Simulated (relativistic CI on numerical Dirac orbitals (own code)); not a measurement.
## Lr3+: 6p photoemission

Computed with this model: Dirac-Coulomb-Breit CI, KLI orbitals optimised for each configuration, a model potential for QED, valence Slater integrals scaled by 0.7, multiplet model of photoemission in the sudden approximation; configurations [Rn] 5f14 → [Xe] 4f14 5d10 5f14 6s2 6p5; 80 K; Lorentzian 1.12 eV and Gaussian 0.5 eV FWHM. Energies are those of the free ion, without screening or charge transfer. The energies are binding energies and can lie tens of eV above those of solids. S is read from ⟨S²⟩ = S(S + 1).

Computed curve for free ion, scaled to 100 at the maximum (points under 2 are left out and the grid is thinned):

```
Energy (eV)  Intensity
       52.4        2.0
       52.6        2.2
       52.8        2.5
       53.2        3.1
       53.4        3.5
       53.6        4.0
       53.8        4.5
       54.2        6.1
       54.4        7.3
       54.6        8.8
       54.8       10.7
       55.0       13.4
       55.4       22.6
       55.6       30.6
       55.8       42.5
       56.0       59.1
       56.4       95.4
       56.6      100.0
       56.8       89.8
       57.0       70.9
       57.2       51.9
       57.6       27.0
       57.8       20.2
       58.0       15.5
       58.2       12.2
       58.6        8.1
       58.8        6.8
       59.0        5.8
       59.2        5.0
       59.4        4.3
       59.8        3.4
       60.0        3.0
       60.2        2.7
       60.4        2.4
       60.6        2.2
       73.8        2.0
       74.0        2.3
       74.2        2.7
       74.4        3.1
       74.8        4.3
       75.0        5.3
       75.2        6.6
       75.4        8.3
       75.6       10.9
       76.0       20.3
       76.2       28.2
       76.4       38.0
       76.6       46.8
       77.0       46.1
       77.2       37.0
       77.4       27.3
       77.6       19.6
       77.8       14.2
       78.2        8.1
       78.4        6.4
       78.6        5.1
       78.8        4.2
       79.2        3.0
       79.4        2.6
       79.6        2.2
```

The ground state has S = 0.00, and the centroid lies at 63.31 eV.
